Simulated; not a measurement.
PBE against PBE0 for CH4Ga2, multiplicity 1. Each level is taken at its own relaxed geometries (where no basis is named, def2-TZVP; correlated levels with the program's default frozen cores; DFT functionals carry a dispersion term only where D3 is named).

The structure compared is the lowest at PBE0 among those that both levels reach and that pass the checks made (modes over 15 cm⁻¹, clear bonding, no singlet with degenerate open orbitals and, where defined, T1 under 0.022 for singlets or 0.03 for open shells and <S²> within 0.1 of the pure value). Its geometry at PBE0:

```xyz
7

C     -0.7877    -0.1177    -0.1253
Ga     1.1474    -0.0235    -0.0267
Ga    -1.9728     1.0113     1.0897
H     -1.1283    -1.1401     0.0906
H     -1.1301     0.1714    -1.1289
H      1.9372    -0.9463     0.9753
H      1.9342     1.0449    -0.8747
```
Charge 0, spin multiplicity 1.

```csv
quantity,PBE,PBE0,MP2,PBE − PBE0
"formed Ga–H, Ga–C (bonds: 2 C–Ga, 1 C–H, 1 Ga–Ga, 4 Ga–H) (C2v) above [Ga][CH2][GaH2] (Cs) (kcal/mol)",23.7,25.0,19.0,-1.2
[GaH2][C][GaH2] (D2h) above [Ga][CH2][GaH2] (Cs) (kcal/mol),84.9,87.5,-,-2.6
[CH3][GaH][Ga] (Cs) above [Ga][CH2][GaH2] (Cs) (kcal/mol),-0.1,0.4,-,-0.5
shortest C–Ga bond (Å),1.950,1.940,1.938,+0.010
longest C–Ga bond (Å),2.058,2.038,2.030,+0.019
mean C–H bond (Å),1.106,1.099,1.099,+0.007
mean Ga–H bond (Å),1.583,1.575,1.563,+0.008
highest mode (cm⁻¹),3008,3085,3106,-77
harmonic zero-point energy (kcal/mol),22.89,23.61,23.99,-0.72
```

A dash: that level gave no like point that passes the checks.

Energy differences are electronic, without zero-point terms. The ab initio and DFT runs are restricted. MP2 started from a stationary point reached with PBE0/def2-TZVP. Only some starts were tried; other isomers or loose complexes may lie lower. Modes are matched by rank, not by symmetry. 

PBE0 is itself an approximate functional, so these are differences between two approximations. Differences are taken before rounding.
PBE, PBE0: The multiplicity was held at 1; other spin states were not compared, and one may lie lower.
Bonds are judged by distance (1.2 times the sum of covalent radii, 1.32 for bridging hydrogen, 1.5 where pieces are held stiffly; atoms across a flat four-ring of two O, N, S or halogen bridges, and doubly bridged s-block atoms, are not joined).
